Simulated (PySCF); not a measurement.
Isomers of C2H5NSi. Gas-phase values, no solvent. One relaxed conformer stands for each flexible species; it need not be the lowest. Strings in code marks are SMILES.

Method: PySCF with B3LYP-D3(BJ)/def2-TZVP. All candidates: neutral, multiplicity 1. B3LYP has the VWN-RPA correlation part, as in Gaussian. Excitations are Tamm–Dancoff values on a coarser integration grid. The basis has no diffuse functions, so Rydberg states are missing or too high.

The S1 excitation (TDA) is 5.14 eV. The HOMO is -6.31 eV and the T1 excitation (TDA) comes out as 4.91 eV.

Question: Which member has these values?
A) `C[SiH]=C=N`
B) `C1=[SiH]CN1`
C) `C#CN[SiH3]`
D) `C=NC=[SiH2]` (C–N–C–Si torsion 180°)

Answer: C, `C#CN[SiH3]`. The others give `C1=[SiH]CN1`: 4.08 eV, -5.29 eV, 1.90 eV; `C[SiH]=C=N`: 2.99 eV, -5.50 eV, 1.67 eV; `C=NC=[SiH2]` (C–N–C–Si torsion 180°): 3.83 eV, -6.01 eV, 2.05 eV
